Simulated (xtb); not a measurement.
xtb input (GFN2-xTB):

```bash
xtb mol.xyz --gfn 2 --sp --chrg 1 --uhf 1
```
mol.xyz:
```
4

In     0.00159931     0.17590734    -0.07020517
F     -1.01139460    -1.50660082     0.36526912
F      0.01735285     1.90863551    -0.76174243
F      0.98533441    -1.35975244     0.77870148
```

Output:

```
-----------------------------------------------------------
     |                   =====================                   |
     |                           x T B                           |
     |                   =====================                   |
     |                         S. Grimme                         |
     |          Mulliken Center for Theoretical Chemistry        |
     |                    University of Bonn                     |
      -----------------------------------------------------------

   xtb is free software: you can redistribute it and/or modify it under
   the terms of the GNU Lesser General Public License as published by
   the Free Software Foundation, either version 3 of the License, or
   (at your option) any later version.

   xtb is distributed in the hope that it will be useful,
   but WITHOUT ANY WARRANTY; without even the implied warranty of
   MERCHANTABILITY or FITNESS FOR A PARTICULAR PURPOSE.  See the
   GNU Lesser General Public License for more details.

   Cite this work as:
   * C. Bannwarth, E. Caldeweyher, S. Ehlert, A. Hansen, P. Pracht,
     J. Seibert, S. Spicher, S. Grimme, WIREs Comput. Mol. Sci., 2020, 11,
     e01493. DOI: 10.1002/wcms.1493

   for GFN2-xTB:
   * C. Bannwarth, S. Ehlert and S. Grimme., J. Chem. Theory Comput., 2019,
     15, 1652-1671. DOI: 10.1021/acs.jctc.8b01176
   for GFN1-xTB:
   * S. Grimme, C. Bannwarth, P. Shushkov, J. Chem. Theory Comput., 2017,
     13, 1989-2009. DOI: 10.1021/acs.jctc.7b00118
   for GFN0-xTB:
   * P. Pracht, E. Caldeweyher, S. Ehlert, S. Grimme, ChemRxiv, 2019, preprint.
     DOI: 10.26434/chemrxiv.8326202.v1
   for GFN-FF:
   * S. Spicher and S. Grimme, Angew. Chem. Int. Ed., 2020, 59, 15665-15673.
     DOI: 10.1002/anie.202004239

   for ALPB and GBSA implicit solvation:
   * S. Ehlert, M. Stahn, S. Spicher, S. Grimme, J. Chem. Theory Comput.,
     2021, 17, 4250-4261. DOI: 10.1021/acs.jctc.1c00471

   for ddCOSMO and CPCM-X implicit solvation:
   * M. Stahn, S. Ehlert, S. Grimme, J. Phys. Chem. A,
     2023, XX, XXXX-XXXX. DOI: 10.1021/acs.jpca.3c04382

   for DFT-D4:
   * E. Caldeweyher, C. Bannwarth and S. Grimme, J. Chem. Phys., 2017,
     147, 034112. DOI: 10.1063/1.4993215
   * E. Caldeweyher, S. Ehlert, A. Hansen, H. Neugebauer, S. Spicher,
     C. Bannwarth and S. Grimme, J. Chem. Phys., 2019, 150, 154122.
     DOI: 10.1063/1.5090222
   * E. Caldeweyher, J.-M. Mewes, S. Ehlert and S. Grimme, Phys. Chem. Chem. Phys.
     2020, 22, 8499-8512. DOI: 10.1039/D0CP00502A

   for sTDA-xTB:
   * S. Grimme and C. Bannwarth, J. Chem. Phys., 2016, 145, 054103.
     DOI: 10.1063/1.4959605

   in the mass-spec context:
   * V. Asgeirsson, C. Bauer and S. Grimme, Chem. Sci., 2017, 8, 4879.
[...]
        17                         -0.3336161              -9.0782
       ...                                ...                  ...
        21                          0.2710829               7.3765
      -------------------------------------------------------------
                  HL-Gap            0.0671117 Eh            1.8262 eV
             Fermi-level           -0.7815923 Eh          -21.2682 eV

 SCC (total)                   0 d,  0 h,  0 min,  0.014 sec
 SCC setup                      ...        0 min,  0.000 sec (  2.367%)
 Dispersion                     ...        0 min,  0.000 sec (  0.465%)
 classical contributions        ...        0 min,  0.000 sec (  0.242%)
 integral evaluation            ...        0 min,  0.001 sec (  9.927%)
 iterations                     ...        0 min,  0.010 sec ( 67.854%)
 molecular gradient             ...        0 min,  0.002 sec ( 15.559%)
 printout                       ...        0 min,  0.000 sec (  2.606%)

         :::::::::::::::::::::::::::::::::::::::::::::::::::::
         ::                     SUMMARY                     ::
         :::::::::::::::::::::::::::::::::::::::::::::::::::::
         :: total energy             -14.815108037262 Eh    ::
         :: gradient norm              0.035524770998 Eh/a0 ::
         :: HOMO-LUMO gap              1.826202785578 eV    ::
         ::.................................................::
         :: SCC energy               -14.820899883174 Eh    ::
         :: -> isotropic ES            0.171134648495 Eh    ::
         :: -> anisotropic ES          0.002237008734 Eh    ::
         :: -> anisotropic XC         -0.003952409674 Eh    ::
         :: -> dispersion             -0.001171419217 Eh    ::
         :: repulsion energy           0.005791845913 Eh    ::
         :: add. restraining           0.000000000000 Eh    ::
         :: total charge               1.000000000000 e     ::
         :::::::::::::::::::::::::::::::::::::::::::::::::::::

           -------------------------------------------------
          |                Property Printout                |
           -------------------------------------------------

    * Orbital Energies and Occupations

         #    Occupation            Energy/Eh            Energy/eV
      -------------------------------------------------------------
         1        2.0000           -1.1301241             -30.7522
         2        2.0000           -1.1096840             -30.1960
         3        2.0000           -1.1083089             -30.1586
         4        2.0000           -0.9090506             -24.7365
         5        2.0000           -0.8385087             -22.8170
Note: The following floating-point exceptions are signalling: IEEE_UNDERFLOW_FLAG IEEE_DENORMAL
normal termination of xtb
         6        2.0000           -0.8287160             -22.5505
         7        2.0000           -0.8210346             -22.3415
         8        2.0000           -0.8205662             -22.3287
         9        2.0000           -0.8163704             -22.2146
        10        2.0000           -0.8147687             -22.1710
        11        2.0000           -0.8132167             -22.1288
        12        1.0000           -0.7934875             -21.5919 (HOMO)
        13                         -0.7263758             -19.7657 (LUMO)
        14                         -0.4263937             -11.6028
        15                         -0.3871227             -10.5341
        16                         -0.3355966              -9.1320
        17                         -0.3336161              -9.0782
        18                         -0.2818117              -7.6685
        19                         -0.0026237              -0.0714
        20                          0.1179392               3.2093
        21                          0.2710829               7.3765
      -------------------------------------------------------------
                  HL-Gap            0.0671117 Eh            1.8262 eV
             Fermi-level           -0.7815923 Eh          -21.2682 eV

     #   Z          covCN         q      C6AA      α(0)
     1  49 In       2.058     0.780   326.315    39.635
     2   9 F        0.702     0.078     8.739     3.490
     3   9 F        0.691     0.065     8.843     3.511
     4   9 F        0.702     0.078     8.739     3.490

 Mol. C6AA /au·bohr⁶  :        688.473831
 Mol. C8AA /au·bohr⁸  :      63850.695018
 Mol. α(0) /au        :         50.126787

Wiberg/Mayer (AO) data.
largest (>0.10) Wiberg bond orders for each atom

 ---------------------------------------------------------------------------
     #   Z sym  total        # sym  WBO       # sym  WBO       # sym  WBO
 ---------------------------------------------------------------------------
     1  49 In   2.502 --     3 F    1.115     2 F    0.694     4 F    0.694
     2   9 F    1.441 --     1 In   0.694     4 F    0.551     3 F    0.197
     3   9 F    1.508 --     1 In   1.115     2 F    0.197     4 F    0.197
     4   9 F    1.441 --     1 In   0.694     2 F    0.551     3 F    0.197
 ---------------------------------------------------------------------------

Topologies differ in total number of bonds
Writing topology from bond orders to xtbtopo.mol

molecular dipole:
                 x           y           z       tot (Debye)
 q only:        0.001       0.072      -0.029
   full:        0.002       0.198      -0.079       0.542
molecular quadrupole (traceless):
                xx          xy          yy          xz          yz          zz
 q only:       -0.659       0.089       1.619       0.161      -1.227      -0.960
  q+dip:       -0.102       0.038       0.435       0.078      -0.366      -0.333
   full:        1.888      -0.074      -3.229      -0.050       2.170       1.341

           -------------------------------------------------
          | TOTAL ENERGY              -14.815108037262 Eh   |
          | GRADIENT NORM               0.035524770998 Eh/α |
          | HOMO-LUMO GAP               1.826202785578 eV   |
           -------------------------------------------------

------------------------------------------------------------------------
------------------------------------------------------------------------
 total:
 SCF:
```
